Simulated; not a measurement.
Spin states of hexafluorodisilane, started from a rough parent molecule geometry. Each multiplicity (1, 3) was relaxed separately from this start (or a copy with other small noise):

```xyz
8

F      1.8990    -0.2939    -1.2417
Si     1.0872    -0.0582     0.1311
F      1.7951     1.2163     0.7511
F      1.6297    -1.2556     1.0204
Si    -1.1111     0.0481    -0.1318
F     -1.6493     1.2850    -1.0346
F     -1.7890    -1.2148    -0.7610
F     -1.8615     0.2731     1.2666
```

Charge 0. Energies are electronic, without zero-point terms. Runs at multiplicity 5 are not shown (unconverged, doubtful or too high), so this orders the listed states alone. The multiplicity alone is fixed; the spatial state is the one that the search reached.

Results with B3LYP (VWN5)/def2-TZVP (unrestricted):

```csv
state,ΔE (kcal/mol),<S²>,point group,bonding,Hessian
singlet,0.0,0.00,D3d,same bonds,minimum
triplet,79.4,2.00,C1 (close to Ci),"complex of F3Si + F3Si (closest contact F···F 3.1 Å), F[Si](F)F.F[Si](F)F",very flat minimum (lowest mode 8 cm⁻¹; its symmetry is not resolved)
```

- singlet: Bond lengths (Å): F1–Si2 1.581, Si2–F3 1.581, Si2–F4 1.581, Si2–Si5 2.337, Si5–F6 1.581, Si5–F7 1.581, Si5–F8 1.581; angles (°): F1–Si2–F3 108.3, F1–Si2–F4 108.2, F1–Si2–Si5 110.7, F3–Si2–F4 108.3, F3–Si2–Si5 110.7, F4–Si2–Si5 110.7, Si2–Si5–F6 110.7, Si2–Si5–F7 110.7 (the first ones only).
- triplet: Bonds (Å): F1–Si2 1.594, Si2–F3 1.588, Si2–F4 1.589, Si5–F6 1.589, Si5–F7 1.588, Si5–F8 1.594; angles (°): F1–Si2–F3 107.5, F1–Si2–F4 107.4, F3–Si2–F4 107.9, F6–Si5–F7 107.9, F6–Si5–F8 107.4, F7–Si5–F8 107.5; closest contact between the pieces: F1···F8 3.07.

triplet: Which piece holds the spin is not read from the run.
triplet: Distances between the pieces and their soft modes are only loosely converged.
